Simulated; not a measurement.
Species: Db IV. Configuration: [Rn] 5f14 7p2 (not the ground configuration).

All-electron calculation, scalar-relativistic Kohn-Sham, BLYP, spin-polarised, spherical densities, finite nucleus; open shells are filled with parallel spins first (spin-orbit coupling, left out, can overturn this in heavy ions); Fermi nuclear charge, rms radius 5.96 fm (estimated from 0.836 A^(1/3) + 0.57 fm). Program: a radial shooting solver on a logarithmic mesh with Libxc functionals.

Energy parts (Ry):
| part | energy |
|---|---|
| total | -78894.6078 |
| kinetic | 99301.8009 |
| electron-nucleus | -205425.2526 |
| Hartree | 28436.0877 |
| exchange-correlation | -1207.2438 |

Orbitals (lengths in bohr, moments of r in powers of bohr; r(max) is where P^2 peaks):
orbital  occ.  eigenvalue (Ry)    r(max)      <r^2>       <r^4>
1s up       1        -11882.94  0.006214  0.0001756   9.315e-08
1s down     1        -11882.93  0.006214  0.0001756   9.315e-08
2s up       1        -2347.322   0.03880   0.002575  0.00001185
2s down     1        -2347.321   0.03880   0.002575  0.00001185
2p up       3        -1840.455   0.03476   0.002515  0.00001275
2p down     3        -1840.454   0.03476   0.002515  0.00001275
3s up       1        -618.8446    0.1112    0.01660   0.0004178
3s down     1        -618.8436    0.1112    0.01660   0.0004178
3p up       3        -482.1171    0.1176    0.01900   0.0005654
3p down     3        -482.1162    0.1176    0.01900   0.0005654
3d up       5        -387.2585   0.09688    0.01606   0.0004477
3d down     5        -387.2575   0.09688    0.01606   0.0004477
4s up       1        -171.5195    0.2463    0.07468    0.007944
4s down     1        -171.5180    0.2463    0.07468    0.007944
4p up       3        -127.1327    0.2703    0.09125     0.01204
4p down     3        -127.1312    0.2703    0.09125     0.01204
4d up       5        -90.98312    0.2727    0.09842     0.01469
4d down     5        -90.98152    0.2727    0.09842     0.01469
4f up       7        -55.62933    0.2315    0.09105     0.01413
4f down     7        -55.62779    0.2315    0.09105     0.01413
5s up       1        -43.04583    0.4961     0.2969      0.1226
5s down     1        -43.04281    0.4961     0.2969      0.1226
5p up       3        -28.57736    0.5604     0.3898      0.2152
5p down     3        -28.57462    0.5604     0.3898      0.2151
5d up       5        -15.87660    0.6208     0.5164      0.3970
5d down     5        -15.87307    0.6208     0.5162      0.3967
5f up       7         -4.27600    0.7216     0.9414       1.640
5f down     7         -4.26970    0.7215     0.9398       1.629
6s up       1         -8.71358     1.021      1.360       2.625
6s down     1         -8.70356     1.021      1.360       2.624
6p up       3         -5.20272     1.240      2.132       6.648
6p down     3         -5.19245     1.241      2.127       6.585
6d up       0         -2.41905     1.672      4.434       30.68
6d down     0         -2.38890     1.664      4.267       28.09
7s up       0         -2.42169     2.358      7.239       72.95
7s down     0         -2.35062     2.321      6.974       68.05
7p up       2         -1.68961     3.001      11.38       179.1

The highest occupied level is 7p up at -22.988 eV. The configuration is held as typed, so some empty levels lie below it. Spin moment in Bohr magnetons: 2. The electron density at the nucleus is 2.137e+07 e/bohr^3 (large components only).

Run time: the calculation behind this took 0.55 s (wall time) on one thread (processor not recorded).
